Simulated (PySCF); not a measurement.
Levels of At⁶⁶⁺ from EOM-EA-GCCSD

Reference: closed-shell At⁶⁷⁺, [Ar]; one electron is added. Calculated with PySCF 2.14, two-component X2C-1e with screened spin-orbit coupling, an even-tempered Gaussian basis (17 s from 8.2 bohr⁻², ratio 2.6; 14 p from 11 bohr⁻², ratio 2.6; 5 d from 11 bohr⁻², ratio 2.8; 3 f from 160 bohr⁻², ratio 2.8); frozen [Ne]; the 58 highest virtual spinors dropped; of the others 54 kept and the rest restored at second order. No Breit or QED terms. Binding energies in eV.

| level | Koopmans | second order | EOM-CCSD |
| --- | --- | --- | --- |
| 3d3/2 | 7565.6 | 7567.0 | 7566.8 |
| 3d5/2 | 7420.9 | 7421.9 | 7421.6 |

For comparison, the ionisation energy of At⁶⁶⁺ is 7570 ± 40 eV (theoretical estimate listed by NIST; NIST Atomic Spectra Database, ionization energies).

Only part of the computed levels is shown.
